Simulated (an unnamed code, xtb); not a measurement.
PBE against PBE0 for Ge(OMe)4, multiplicity 1. Each level is taken at its own relaxed geometries (xtb for GFN2-xTB; the unnamed code for the rest; where no basis is named, def2-SVP; DFT functionals carry a dispersion term only where D3 is named).

The structure compared is the lowest at PBE0 among those that both levels reach and that pass the checks made (modes over 15 cm⁻¹, clear bonding, no singlet with degenerate open orbitals and, where defined, T1 under 0.022 for singlets or 0.03 for open shells and <S²> within 0.1 of the pure value). Its geometry at PBE:

```xyz
21

C     -0.7391    -2.3173    -1.3577
O     -0.6563    -0.8966    -1.3934
Ge    -0.0002    -0.0018    -0.0009
O     -0.3533     1.7173    -0.3020
C     -1.6406     2.1148    -0.7618
O     -0.7513    -0.7148     1.4477
C     -0.2700    -0.3765     2.7441
O      1.7600    -0.1126     0.2449
C      2.6498     0.5797    -0.6244
H     -1.3478    -2.6419    -2.2271
H     -1.2254    -2.6898    -0.4295
H      0.2630    -2.7968    -1.4416
H     -2.4151     2.0254     0.0340
H     -1.9772     1.5232    -1.6414
H     -1.5780     3.1819    -1.0600
H      0.8345    -0.4787     2.8255
H     -0.5452     0.6632     3.0342
H     -0.7409    -1.0708     3.4708
H      2.7028     0.1065    -1.6315
H      2.3672     1.6471    -0.7568
H      3.6629     0.5385    -0.1730
```
Charge 0, spin multiplicity 1.

| quantity | GFN2-xTB | PBE | PBE0 |
|---|---|---|---|
| mean C–H bond (Å) | 1.091 | 1.112 | ___ |
| mean O–C bond (Å) | 1.420 | 1.424 | ___ |
| mean O–Ge bond (Å) | 1.748 | 1.781 | ___ |
| highest mode (cm⁻¹) | 2978 | 3041 | ___ |
| harmonic zero-point energy (kcal/mol) | 100.94 | 102.12 | ___ |

Question: Estimate the withheld PBE0 values from the levels shown.

Answer: 
- mean C–H bond (Å), PBE0: 1.103
- mean O–C bond (Å), PBE0: 1.408
- mean O–Ge bond (Å), PBE0: 1.754
- highest mode (cm⁻¹), PBE0: 3141
- harmonic zero-point energy (kcal/mol), PBE0: 106.08

PBE − PBE0: mean C–H bond (Å) +0.009; mean O–C bond (Å) +0.016; mean O–Ge bond (Å) +0.027; highest mode (cm⁻¹) -100; harmonic zero-point energy (kcal/mol) -3.96.

The ab initio and DFT runs are restricted. Only some starts were tried; other isomers or loose complexes may lie lower. Modes are matched by rank, not by symmetry. 

PBE0 is itself an approximate functional, so these are differences between two approximations. Differences are taken before rounding.
Bonds are judged by distance (1.2 times the sum of covalent radii, 1.32 for bridging hydrogen, 1.5 where pieces are held stiffly; atoms across a flat four-ring of two O, N, S or halogen bridges, and doubly bridged s-block atoms, are not joined).
